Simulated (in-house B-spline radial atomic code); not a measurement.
The outermost shell (largest non-relativistic mean radius) with and without relativity; Dirac values are averaged over j. Computed with an all-electron radial atomic-structure program (B-spline basis): non-relativistic Hartree-Fock and Dirac-Hartree-Fock, averages of the configuration (point nuclei without relativity, finite nuclei with it).

```json
{"ion": "Be3+", "configuration": "1s1", "outermost shell": "1s", "radius non-relativistic (bohr)": "0.375", "radius Dirac (bohr)": "0.37489", "radius change (%)": "-0.028402", "level non-relativistic (eV)": "-217.691", "level Dirac (eV)": "-217.74", "spin-orbit splitting (eV)": "-"}
{"ion": "N3+", "configuration": "[He] 2s2", "outermost shell": "2s", "radius non-relativistic (bohr)": "1.112", "radius Dirac (bohr)": "1.1112", "radius change (%)": "-0.071456", "level non-relativistic (eV)": "-75.287", "level Dirac (eV)": "-75.335", "spin-orbit splitting (eV)": "-"}
{"ion": "F3+", "configuration": "[He] 2s2 2p2", "outermost shell": "2s", "radius non-relativistic (bohr)": "0.87986", "radius Dirac (bohr)": "0.87874", "radius change (%)": "-0.12659", "level non-relativistic (eV)": "-102.207", "level Dirac (eV)": "-102.34", "spin-orbit splitting (eV)": "-"}
{"ion": "Fe3+", "configuration": "[Ar] 3d5", "outermost shell": "?", "radius non-relativistic (bohr)": "?", "radius Dirac (bohr)": "?", "radius change (%)": "?", "level non-relativistic (eV)": "?", "level Dirac (eV)": "?", "spin-orbit splitting (eV)": "?"}
{"ion": "Ga3+", "configuration": "[Ar] 3d10", "outermost shell": "3d", "radius non-relativistic (bohr)": "0.77384", "radius Dirac (bohr)": "0.77692", "radius change (%)": "0.39824", "level non-relativistic (eV)": "-65.530", "level Dirac (eV)": "-65.041", "spin-orbit splitting (eV)": "0.5344"}
{"ion": "Eu3+", "configuration": "[Xe] 4f6", "outermost shell": "?", "radius non-relativistic (bohr)": "?", "radius Dirac (bohr)": "?", "radius change (%)": "?", "level non-relativistic (eV)": "?", "level Dirac (eV)": "?", "spin-orbit splitting (eV)": "?"}
{"ion": "Tm3+", "configuration": "[Xe] 4f12", "outermost shell": "?", "radius non-relativistic (bohr)": "?", "radius Dirac (bohr)": "?", "radius change (%)": "?", "level non-relativistic (eV)": "?", "level Dirac (eV)": "?", "spin-orbit splitting (eV)": "?"}
{"ion": "U3+", "configuration": "[Rn] 5f3", "outermost shell": "6p", "radius non-relativistic (bohr)": "1.872", "radius Dirac (bohr)": "1.779", "radius change (%)": "-4.9665", "level non-relativistic (eV)": "-48.921", "level Dirac (eV)": "-51.801", "spin-orbit splitting (eV)": "10.004"}
{"ion": "Pu3+", "configuration": "[Rn] 5f5", "outermost shell": "6p", "radius non-relativistic (bohr)": "1.809", "radius Dirac (bohr)": "1.7065", "radius change (%)": "-5.6665", "level non-relativistic (eV)": "-50.763", "level Dirac (eV)": "-54.447", "spin-orbit splitting (eV)": "11.626"}
{"ion": "Cm3+", "configuration": "[Rn] 5f7", "outermost shell": "6p", "radius non-relativistic (bohr)": "1.7545", "radius Dirac (bohr)": "1.6438", "radius change (%)": "-6.3099", "level non-relativistic (eV)": "-52.406", "level Dirac (eV)": "-56.867", "spin-orbit splitting (eV)": "13.369"}
{"ion": "No3+", "configuration": "[Rn] 5f13", "outermost shell": "6p", "radius non-relativistic (bohr)": "1.6244", "radius Dirac (bohr)": "1.4921", "radius change (%)": "-8.1428", "level non-relativistic (eV)": "-56.581", "level Dirac (eV)": "-63.528", "spin-orbit splitting (eV)": "19.616"}
```

**Question.** Fill in the row of Fe3+.

**Answer.** outermost shell: 3d; radius non-relativistic (bohr): 0.9741; radius Dirac (bohr): 0.97787; radius change (%): 0.38728; level non-relativistic (eV): -53.755; level Dirac (eV): -53.43; spin-orbit splitting (eV): 0.17428.

**Question.** Fill in the row of Eu3+.

**Answer.** outermost shell: 5p; radius non-relativistic (bohr): 1.6038; radius Dirac (bohr): 1.5664; radius change (%): -2.3316; level non-relativistic (eV): -55.987; level Dirac (eV): -57.262; spin-orbit splitting (eV): 4.4557.

**Question.** Fill in the row of Tm3+.

**Answer.** outermost shell: 5p; radius non-relativistic (bohr): 1.4707; radius Dirac (bohr): 1.4217; radius change (%): -3.3331; level non-relativistic (eV): -61.007; level Dirac (eV): -63.227; spin-orbit splitting (eV): 6.5913.

**Question.** Which member changes most?

**Answer.** Nobelium (No3+): its 6p shell contracts by 8.1 %.

Time and hardware: 22 timed runs behind this took 0.01 to 2.4 s of wall time each (median 0.19 s), on one thread (processor not recorded).
